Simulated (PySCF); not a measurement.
The geometry has Oh symmetry (within 0.05 Å) and had no frequency check at the DFT level, so a distortion to lower symmetry isn't ruled out.

Delta-SCF ions had no search for a lower state. def2-SVP has no diffuse functions, which anions need, so the electron affinity comes out too low and its sign isn't settled.

[4]prismane cage Ge8H8 `[GeH]12[GeH]3[GeH]4[GeH]1[GeH]1[GeH]2[GeH]3[GeH]41` (charge 0, multiplicity 1)

Calculation: ωB97X-D3(BJ)/def2-SVP // PBE-D3(BJ)/def2-SVP run with PySCF.

The HOMO comes out as -8.06 eV and the dipole moment comes out as 0.00 D. The LUMO is 0.42 eV and the HOMO–LUMO gap is 8.47 eV. The vertical ionisation energy (Delta-SCF) is 7.76 eV and the vertical electron affinity (Delta-SCF) comes out as -0.20 eV. The total energy is -16618.5587 Ha and the cost is roughly 110 core-minutes.

Bonds (Å): Ge1–Ge2 2.506, Ge1–Ge4 2.506, Ge1–Ge6 2.506, Ge1–H9 1.558, Ge2–Ge3 2.506, Ge2–Ge7 2.506, Ge2–H10 1.558, Ge3–Ge4 2.506, Ge3–Ge8 2.506, Ge3–H11 1.558, Ge4–Ge5 2.506, Ge4–H12 1.558, Ge5–Ge6 2.506, Ge5–Ge8 2.506, Ge5–H13 1.558, Ge6–Ge7 2.506, Ge6–H14 1.558, Ge7–Ge8 2.506, Ge7–H15 1.558, Ge8–H16 1.558. Angles (°): Ge2–Ge1–Ge4 90.0, Ge2–Ge1–Ge6 90.1, Ge2–Ge1–H9 125.2, Ge4–Ge1–Ge6 89.9, Ge4–Ge1–H9 125.4, Ge6–Ge1–H9 125.3, Ge1–Ge2–Ge3 90.0, Ge1–Ge2–Ge7 89.9, Ge1–Ge2–H10 125.3, Ge3–Ge2–Ge7 90.1, Ge3–Ge2–H10 125.2, Ge7–Ge2–H10 125.3, Ge2–Ge3–Ge4 90.0, Ge2–Ge3–Ge8 89.9, Ge2–Ge3–H11 125.4, Ge4–Ge3–Ge8 90.1, Ge4–Ge3–H11 125.2, Ge8–Ge3–H11 125.3, Ge1–Ge4–Ge3 90.0, Ge1–Ge4–Ge5 90.1, Ge1–Ge4–H12 125.2, Ge3–Ge4–Ge5 89.9, Ge3–Ge4–H12 125.3, Ge5–Ge4–H12 125.3, Ge4–Ge5–Ge6 89.9, Ge4–Ge5–Ge8 90.1, Ge4–Ge5–H13 125.3, Ge6–Ge5–Ge8 90.0, Ge6–Ge5–H13 125.4, Ge8–Ge5–H13 125.2, Ge1–Ge6–Ge5 90.1, Ge1–Ge6–Ge7 89.9, Ge1–Ge6–H14 125.3, Ge5–Ge6–Ge7 90.0, Ge5–Ge6–H14 125.2, Ge7–Ge6–H14 125.3, Ge2–Ge7–Ge6 90.1, Ge2–Ge7–Ge8 89.9, Ge2–Ge7–H15 125.3, Ge6–Ge7–Ge8 90.0, Ge6–Ge7–H15 125.1, Ge8–Ge7–H15 125.4, Ge3–Ge8–Ge5 89.9, Ge3–Ge8–Ge7 90.1, Ge3–Ge8–H16 125.3, Ge5–Ge8–Ge7 90.0, Ge5–Ge8–H16 125.3, Ge7–Ge8–H16 125.2.
Charge 0, spin multiplicity 1.
